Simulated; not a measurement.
Reactions of CH8AlGeN (`[CH3][AlH][GeH2][NH2]`).

Program: an electronic-structure code. Geometries: PBE0-D4/def2-TZVP. ΔE: electronic, gas phase. CCSD(T)/CBS is the MP2 limit (def2-TZVPP, def2-QZVPP) plus CCSD(T) − MP2 in def2-TZVPP, frozen cores. This one scheme is used for every species, atoms too. For atomizations the MP2-based limit and the directly extrapolated one differ by several kJ/mol either way, and by 10 to 25 for some Ge, Se and Sn compounds, so smaller differences from it don't rank the levels. Open shells (•) are unrestricted, without spin–orbit coupling. Spin–orbit coupling would lower the free atoms: a little for Al, C; clearly for Ge. Bonds to Ge, Se are less sure, by a few kJ/mol each and by 10 to 20 or more in all where they break to atoms, as the def2 sets lack core-valence functions. Scalar relativity is left out up to krypton. Each species was taken in one conformer, which may not be the lowest.

Problem. Order these by ΔE at CCSD(T)/CBS, lowest first. (An estimate is asked.)
A. `[CH3][AlH][GeH2][NH2]` + `FCS` → `[CH3][AlH][S]CF` + `[NH2][GeH3]`
B. `[CH3][AlH][GeH2][NH2]` → Al• + C• + Ge• + 8 H• + N•
C. `[CH3][AlH][GeH2][NH2]` + H₂ → `[CH3][AlH][GeH3]` + NH₃
D. `[CH3][AlH][GeH2][NH2]` + `N[SiH](O)Cl` → `[NH2][GeH2][O][SiH](N)Cl` + `[CH3][AlH2]`
E. `[CH3][AlH][GeH2][NH2]` + `C[SiH3]` → `[NH2][GeH2][CH2][SiH3]` + `[CH3][AlH2]`
F. `[CH3][AlH][GeH2][NH2]` + `NBO` → `[CH3][AlH][O]BN` + `[NH2][GeH3]`
G. `[CH3][AlH][GeH2][NH2]` + `C[SeH]` → `[CH3][AlH][Se]C` + `[NH2][GeH3]`

Solution. F (-128.5 kJ/mol), G (-108.9 kJ/mol), A (-100.8 kJ/mol), D (-45.5 kJ/mol), C (-36.4 kJ/mol), E (+20.7 kJ/mol), B (+3731.1 kJ/mol).

Largest T1 diagnostic: 0.018, for Al•.

Wall-clock times of runs on species here (2 to 13 atoms): PBE0-D4/def2-TZVPP single point (16 runs), 0.05 to 7.5 s each on 2 to 4 threads, plus one NVIDIA H100 GPU for one of the runs; PBE0-D4/def2-TZVP vibrational analysis (12 runs), 0.15 s to 3 min each on 2 to 4 threads. They ran on various AMD EPYC and Arm Neoverse processors (where recorded). Some hosts and some GPUs were shared, and the program was a development build.
